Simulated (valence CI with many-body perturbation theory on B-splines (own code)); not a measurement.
**Sg74+: key properties**

Level of theory: configuration interaction combined with many-body perturbation theory (CI+MBPT): four valence electrons over a frozen Dirac-Fock core [Ar] 3d10, radial functions for each j: 11 s, 11 p, 9 d, 7 f, 5 g, 2 h, 1 i, with the one-electron correlation potential Σ1, the two-electron term Σ2, the three-electron term Σ3, Breit, model QED; selected CI, second order for the rest (own B-spline code, finite nucleus).

No measured spectrum was set against this ion. As an estimate, large intervals hold to a few tenths of a per cent, small ones and those within an open d or f shell to about a per cent.

Levels are named by their leading jj configuration (3d3/2^4 stands for four electrons in 3d with j = 3/2), which in mixed levels can hold well under half, so a name can repeat and another be missing.

Rates and lifetimes use the calculated energies. Strong lines usually hold to 10 to 20 %, long lifetimes can be off by a factor of two.

(1) What is the ground level?

(2) Where does the other parity begin?

(3) What are the static dipole polarisabilities of the lowest levels?

(4) What is the ionisation energy?

(5) How well does LS coupling describe the low levels?

(6) Name the longest-lived excited levels whose lifetime is computed, and their main decay.

Answers

(1) (4s^2 4p1/2^2) J=0, composition 67 % 4s²4p² ³P + 32 % 4s²4p² ¹S.

(2) At (4s 4p1/2^2 4p3/2) J=2, 64.31 Ry.

(3) (4s^2 4p1/2^2) J=0 0.00294 bohr³, of which the core gives 0.000352.

(4) 6464 eV; NIST lists 6460 ± 90 eV (theoretical).

(5) Among the lowest 20 levels the leading LS term, summed over configurations, holds 53 % on average. For single configurations the figures are 53 % in LS and 98 % in jj coupling. Terms mix most in the J = 2 level at 95.84 Ry, where the leading one holds 26 %.

(6) (4s^2 4p1/2 4p3/2) J=2 at 50.67 Ry lives 2.81 ns, mostly by E2 to (4s^2 4p1/2^2) J=0; (4s^2 4p1/2 4p3/2) J=1 at 50.18 Ry lives 563 ps, mostly by M1 to (4s^2 4p1/2^2) J=0.

The calculation behind this took 3 min (wall time) on one thread of Arm Neoverse V2. The host was shared with other jobs.
